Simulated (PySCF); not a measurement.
**Nd(CN)3 at several levels of theory**

Computed with PySCF 2.14.0 (density fitting, no spin-orbit coupling) at the geometry relaxed with r2SCAN:

```xyz
7
Nd(CN)3 (singlet in the valence; each metal's 4f electrons, 3 of them, lie in its core potential, out of spins and levels)
Nd    0.0000    0.0000    0.0000
C     2.4171    0.0000    0.0000
N     3.5893    0.0001    0.0000
C    -1.2086    2.0933    0.0000
N    -1.7947    3.1084    0.0000
C    -1.2085   -2.0933    0.0000
N    -1.7946   -3.1084    0.0000
```

```tsv
level	basis	state	HOMO (eV)	gap (eV)	charge on Nd1 (e)	population of f-type functions on Nd1 (polarisation alone where 4f lies in the core)	dipole about the centre of mass (D)	largest force component (eV/Å)
r2SCAN	Nd lcecp-1-SVP with ECP49, C def2-SVP, N def2-SVP	singlet	-8.45	4.33	1.41	0.04	0.00	0.01
TPSSh	the same	singlet	-8.79	4.79	1.44	0.04	0.00	0.06
PBE	the same	singlet	-7.99	3.54	1.22	0.04	0.00	1.09
B3LYP	the same	singlet	-9.37	5.28	1.33	0.04	0.00	0.46
HF	the same	singlet	-12.85	11.59	1.85	0.05	0.00	4.37
```

In the lcecp rows the 4f levels are missing from HOMO and gap, and the state counts the valence alone.

Charges are Mulliken's, which hang on the basis. The relaxation used the grid (50, 194), these runs (75, 302) or, all-electron (x2c bases, spin-free X2C Hamiltonian), (99, 590).

**Question.** What does r2SCAN with Nd lcecp-1-TZVP with ECP49, C def2-TZVP, N def2-TZVP give here?

**Answer.** state singlet, HOMO (eV) -8.56, gap (eV) 4.39, charge on Nd1 (e) 1.97, population of f-type functions on Nd1 (polarisation alone where 4f lies in the core) 0.04, dipole about the centre of mass (D) 0.00, largest force component (eV/Å) 0.96. Time: 30 s on 2 threads of Arm Neoverse V2, on a shared host, from free ions and atoms.

In the first row's basis the gap widens with exact exchange: 3.5 to 4.3 eV for PBE, r2SCAN (none); 4.8 to 5.3 eV for TPSSh, B3LYP (a fixed share); 11.6 eV for Hartree–Fock (rising or full at long range).

No frequency check is given that shows the relaxed geometry to be a minimum. An lcecp potential fixes the number of 4f electrons, so in runs with it no electron can move into or out of that shell.
